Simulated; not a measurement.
Results of a calculation; reference values are marked as such.
The samarium ion Sm4+, configuration [Xe] 4f4 (the NIST ground configuration).

Level of theory: Dirac Kohn-Sham, XLYP, spin-unpolarised, spherical densities, point nucleus; open shells fill j = l - 1/2 first (a radial shooting solver on a logarithmic mesh with Libxc functionals).

Energy parts (hartree):
part                       energy
total                 -10433.0593
kinetic                11315.4147
electron-nucleus      -25455.5967
Hartree                 3943.2477
exchange-correlation    -236.1250

Orbitals (lengths in bohr, moments of r in powers of bohr; <r^-3> diverges for s and p1/2; r(90%) holds 90 % of the orbital's charge):
orbital  occ.  eigenvalue (hartree)      <r^4>  r(90%)  <r^-3>
1s1/2       2             -1715.974  1.317e-06  0.0411       -
2s1/2       2             -281.8818  0.0002113   0.150       -
2p1/2       2             -267.2689  0.0001315   0.133       -
2p3/2       4             -245.1067  0.0001696   0.142    8890
3s1/2       2             -63.31031   0.008331   0.374       -
3p1/2       2             -57.02592   0.007632   0.367       -
3p3/2       4             -52.54057   0.009237   0.385    1855
3d3/2       4             -41.64343   0.006802   0.357   309.3
3d5/2       6             -40.66979   0.007217   0.363   277.1
4s1/2       2             -14.11616     0.2053   0.829       -
4p1/2       2             -11.70252     0.2350   0.859       -
4p3/2       4             -10.70562     0.2830   0.900   413.6
4d3/2       4              -6.72827     0.4058   0.987   58.52
4d5/2       6              -6.54821     0.4304    1.00   51.82
5s1/2       2              -3.18874      5.902    1.92       -
5p1/2       2              -2.48787      8.895    2.13       -
5p3/2       4              -2.32805      10.77    2.23   66.08
4f5/2       4              -1.90648      1.825    1.41   7.508
4f7/2       0              -1.88231      1.896    1.42   7.287
5d3/2       0              -1.36355      32.66    2.98   6.140
5d5/2       0              -1.34488      34.38    3.01   5.433
6s1/2       0              -1.16793      123.5    4.09       -
6p1/2       0              -0.96862      188.6    4.54       -
6p3/2       0              -0.93220      214.1    4.69   15.48

The highest occupied level is 4f5/2 at -51.878 eV. Summed over all electrons, <r^2> = 33.00 bohr^2, which gives a Langevin (diamagnetic) susceptibility term of -26.1 x 10^-6 cm^3/mol.

Run time: the calculation behind this took 0.16 s of wall time on one thread (processor not recorded).
